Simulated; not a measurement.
The numbers below are computed, except where a source is named.
Species: N II. Configuration: [He] 2s2 2p2. Level of theory: scalar-relativistic Kohn-Sham, PBEsol, spin-polarised, spherical densities, finite nucleus; open shells are filled with parallel spins first; Fermi nuclear charge, rms radius 2.5582 fm (a radial shooting solver on a logarithmic mesh with Libxc functionals).

Unscreened Slater integrals over Kohn-Sham orbitals (eV). They are taken over the spin-up orbitals.

integral    value
F0(2p,2p)  20.005
F2(2p,2p)  9.1506
F0(2p,2s)  19.927
G1(2p,2s)  12.207
F0(2p,1s)  28.416
G1(2p,1s)  3.1116
F0(2s,2s)  19.994
F0(2s,1s)  28.262
G0(2s,1s)  2.1407
F0(1s,1s)  111.34

Derived for the open shells (J is the average intra-shell exchange parameter used in DFT+U). 2p: J = F2/5 = 1.830 eV; in LS coupling 1D lies 6 F2/25 = 2.196 eV above 3P.

The calculation behind this took 0.07 s (wall time) on one thread of Arm Neoverse V2. The host was shared with other jobs.
